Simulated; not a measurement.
The numbers below are computed, except where a source is named.
Bk-, configuration [Rn] 5f10 7s2. Level of theory: scalar-relativistic Kohn-Sham, PBE, spin-polarised, spherical densities, point nucleus; open shells are filled with parallel spins first (spin-orbit coupling, left out, can overturn this in heavy ions); hard spherical wall at 6 bohr (a radial shooting solver on a logarithmic mesh with Libxc functionals).

Normalised radial functions P(r) = r R(r), r in bohr:

```
   r/bohr * 7s up (the largest magnitude, 0.654, reaches the edge; | marks zero)
 0.002288                             | *
 0.002642                             | *
 0.003076                             | *
 0.003552                             | *
 0.004135                             | *
 0.004814                             | *
  0.00556                             | *
 0.006472                             | *
 0.007475                             | *
 0.008702                             |*
  0.01005                             |*
   0.0117                             |*
  0.01362                             *
  0.01573                             *
  0.01831                            *|
  0.02115                           * |
  0.02462                           * |
  0.02843                          *  |
   0.0331                          *  |
  0.03853                          *  |
   0.0445                           * |
  0.05181                            *|
  0.05983                             *
  0.06965                             | *
  0.08044                             |  *
  0.09365                             |   *
    0.109                             |   *
   0.1259                             | *
   0.1466                             *
   0.1693                           * |
   0.1971                         *   |
   0.2276                        *    |
   0.2649                         *   |
   0.3084                            *|
   0.3562                             | *
   0.4147                             |     *
   0.4789                             |       *
   0.5575                             |     *
   0.6439                             | *
   0.7496                          *  |
   0.8726                    *        |
    1.008                 *           |
    1.173                  *          |
    1.355                     *       |
    1.577                            *|
    1.822                             |      *
    2.121                             |             *
    2.469                             |                    *
    2.851                             |                        *
    3.319                             |                          *
    3.833                             |                         *
    4.463                             |                    *
    5.154                             |           *
        6                             *
```

7s up: eigenvalue 5.635 eV, 6 radial nodes at r = 0.0139, 0.0579, 0.149, 0.325, 0.685, 1.61 bohr, <r> = 3.42 bohr, 90 % of the charge inside 4.63 bohr.

Cost: the calculation behind this needed 0.53 s (wall time) on one thread (processor not recorded).
